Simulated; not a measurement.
Neutral oganesson inside a hard spherical wall (all orbitals vanish at R), configuration held at [Rn] 5f14 6d10 7s2 7p6 and not refilled when levels cross. All-electron calculation, scalar-relativistic Kohn-Sham, r2SCAN, spin-polarised, spherical densities, finite nucleus; meta-GGA in the generalised Kohn-Sham scheme; Fermi nuclear charge, rms radius 6.14 fm (estimated from 0.836 A^(1/3) + 0.57 fm). Program: a radial shooting solver on a logarithmic mesh with Libxc functionals. Eigenvalues in eV for spin up, with the zero of energy where the potential of the charges vanishes at infinity; a dash marks a level that is unbound or too diffuse for the functional's potential to be trusted. A positive occupied level is held by the wall or, in an anion where self-interaction has pushed it up, behind a barrier. The pressure on the wall is -dE/dV.

| R (bohr) | E (hartree) | kinetic (hartree) | e(6p) | e(6d) | e(7s) | e(7p) | e(7d, empty) | e(6f, empty) | pressure (GPa) |
|---|---|---|---|---|---|---|---|---|---|
| free | -54164.4199 | 75595.160 | -114.26 | -37.030 | -28.584 | -7.402 | - | - | 0 |
| 20 | -54164.4199 | 75595.160 | -114.26 | -37.030 | -28.584 | -7.402 | - | - | < 0.0001 |
| 12 | -54164.4199 | 75595.160 | -114.26 | -37.030 | -28.583 | -7.401 | 2.013 | 4.118 | 0.000128 |
| 8 | -54164.4179 | 75595.181 | -114.15 | -36.927 | -28.488 | -7.318 | 3.456 | 7.536 | 0.109 |
| 6 | -54164.3818 | 75595.455 | -113.20 | -36.004 | -27.661 | -6.534 | 6.232 | 10.430 | 3.63 |
| 4 | -54163.6663 | 75599.301 | -106.22 | -29.450 | -21.969 | 0.590 | 21.136 | 20.183 | 174 |
| 3 | -54160.3187 | 75615.045 | -91.777 | -16.327 | -8.816 | 20.953 | 56.001 | 38.691 | 1990 |
| 2.5 | -54153.3927 | 75645.196 | -74.047 | 0.569 | 11.837 | 53.318 | 104.48 | 62.594 | 8710 |

Time and hardware: 8 timed runs behind this took 0.31 to 0.37 s of wall time each (median 0.35 s), on one thread (processor not recorded).
